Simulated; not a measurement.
A set of 12 reactions (ligand exchange), with CCSD(T)/CBS values in kJ/mol:

```tsv
reaction	ΔE
`N[CH]([AlH2])[SiH3]` + `C[Si](O)(F)Cl` → `C[Si](F)(Cl)[O][AlH2]` + `NC[SiH3]`	-169.9
`CC[Si](N)(N)Cl` + NH₃ → `N[Si](N)(N)Cl` + `CC`	-61.7
`CNB(C)[SiH3]` + `COB(O)O` → `COB(O)O[SiH3]` + `CBNC`	-95.4
`[NH2][InH][Cl]` + NH₃ → `[NH2][InH][NH2]` + HCl	116.9
`C[SiH2][O][GeH3]` + HCl → `Cl[SiH2][O][GeH3]` + CH₄	-114.1
`CC[O][InH2]` + `C[S][AlH][OH]` → `C[S][AlH][O][InH2]` + `CCO`	-21.0
`[BH2][InH][F]` + HI → `[F][InH][I]` + BH₃	-149.6
`CCBO[SiH3]` + `C[O][Hf]([NH2])([OH])[OH]` → `C[O][Hf]([NH2])([OH])[O][SiH3]` + `CCBO`	-34.0
`CB([SiH3])BCl` + H–F → `CB(F)[SiH3]` + `BCl`	-140.9
`[OH][K]` + H–F → `[F][K]` + H₂O	-71.8
`[SiH3]/C=C\S` + `NC=O` → `O=CN[SiH3]` + `C=CS`	-50.5
`CBBF` + `O=CO` → `CBOC=O` + `BF`	-138.9
```

Calculated with an electronic-structure code (gas phase, PBE0-D4/def2-TZVP geometries, no zero-point term in ΔE). CBS: MP2 limit from def2 TZ/QZ plus the TZ coupled-cluster correction, frozen cores. This one scheme is used for every species. DFT in def2-TZVPP. Elements past krypton have def2 core potentials. For Ge, Hf, I, In, K outer-core shells are correlated without core-valence functions, which leaves a few kJ/mol of doubt a bond. Scalar relativity is left out up to krypton. Each species was taken in one conformer, which may not be the lowest.

(1) Give the mean, mean absolute and largest difference (level minus CCSD(T)/CBS, kJ/mol) for: ωB97X-V, ωB97M-V, B2PLYP, PBE, r2SCAN, PBE0, MP2/def2-TZVPP, SCS-MP2/def2-TZVPP, CCSD(T)/def2-TZVPP, HF/def2-QZVPP, MP2/def2-QZVPP, HF/CBS(def2), MP2/CBS(def2), CCSD/CBS(def2). (Estimate.)

The largest T1 diagnostic in the set is 0.016, for `O=CO` (customary mark 0.02).

CCSD(T)/CBS is a level of theory with its own doubt, and the functionals carry their triple-zeta basis error, so these figures describe this set and don't rank the functionals.

## Answers

(1) The calculation gave: 
| level | mean | mean absolute | largest |
| --- | --- | --- | --- |
| ωB97X-V | 0.1 | 3.5 | -9.5 |
| ωB97M-V | -0.1 | 3.3 | -10.4 |
| B2PLYP | -3.1 | 4.2 | -14.5 |
| PBE | 7.5 | 8.9 | 20.6 |
| r2SCAN | 1.5 | 4.8 | 8.3 |
| PBE0 | 4.4 | 6.3 | 13.7 |
| MP2/def2-TZVPP | -1.8 | 2.7 | -6.7 |
| SCS-MP2/def2-TZVPP | -4.0 | 4.4 | -11.6 |
| CCSD(T)/def2-TZVPP | -0.1 | 2.7 | 10.0 |
| HF/def2-QZVPP | -14.2 | 17.8 | -33.5 |
| MP2/def2-QZVPP | -2.0 | 2.7 | -6.6 |
| HF/CBS(def2) | -14.3 | 17.9 | -33.5 |
| MP2/CBS(def2) | -1.6 | 2.9 | -10.7 |
| CCSD/CBS(def2) | -1.4 | 2.0 | -4.0 |

Wall-clock times of runs on species here (2 to 16 atoms): PBE0-D4/def2-TZVPP single point (45 runs), 0.15 to 7.5 s each on 2 to 4 threads, plus one NVIDIA H100 GPU for 4 of the runs; B97M-V/def2-TZVPP single point (40 runs), 0.45 to 16 s each on 2 to 4 threads, plus one NVIDIA H100 GPU for 2 of the runs; MP2/def2-QZVPP single point (30 runs), 3.4 to 56 s each on 2 to 4 threads, plus one NVIDIA H100 GPU for 6 of the runs; PBE0-D4/def2-TZVP vibrational analysis (40 runs), 0.8 s to 7.6 min each on 2 to 4 threads, plus one NVIDIA H100 GPU for 2 of the runs. They ran on various AMD EPYC, Arm Neoverse and Intel Xeon processors (where recorded). Some hosts and some GPUs were shared with other jobs. The program was a development build.
